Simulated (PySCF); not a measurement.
Bond dissociation energies of 1,2-dibromo-1,1-difluoroethane

Parent: 1,2-dibromo-1,1-difluoroethane, `FC(F)(Br)CBr` (C2H2Br2F2). Non-hydrogen atoms are numbered in `[F:1][C:2]([F:3])([Br:4])[CH2:5][Br:6]`.

These are calculated values, M06-2X/def2-TZVP in PySCF (grid level 3) at geometries from PBE0-D3(BJ)/def2-SVP. Zero-point and thermal terms (298.15 K, 1 bar) come from unscaled GFN2-xTB harmonic frequencies, with soft modes damped to free rotors in the entropy. These were taken at the GFN2-xTB minima.

```
  bond  r / Å             radicals  BDE(298 K) / kJ/mol  BDFE / kJ/mol  D₀ / kJ/mol  Dₑ / kJ/mol
C2–Br4  1.947     F[C](F)CBr + Br•                  276            228          272          278
 C2–C5  1.515  F[C](F)Br + [CH2]Br                  379            320          375          395
 F1–C2  1.338     F• + F[C](Br)CBr                  478            429          472          484
```

Homolysis to relaxed radicals in the gas phase; the table need not hold every single bond outside rings.

Weakest of these: C2–Br4 (276 kJ/mol); strongest: F1–C2 (478 kJ/mol).

Known limits: thermal terms of C2H2Br2F• come from a GFN2-xTB structure of other bonding; thermal terms of C2H2BrF2• come from a GFN2-xTB structure of other bonding; spin-orbit coupling is left out of the energies, which matters for open shells on the heavier atoms; atoms from Ga to Kr are treated without relativity.

Run time: a run of the PySCF calculation behind this (8 atoms in its input) took 13 min (wall time) on one thread of Arm Neoverse V1, with a peak memory of 0.56 GiB. The host was shared with other jobs, which can slow a run.
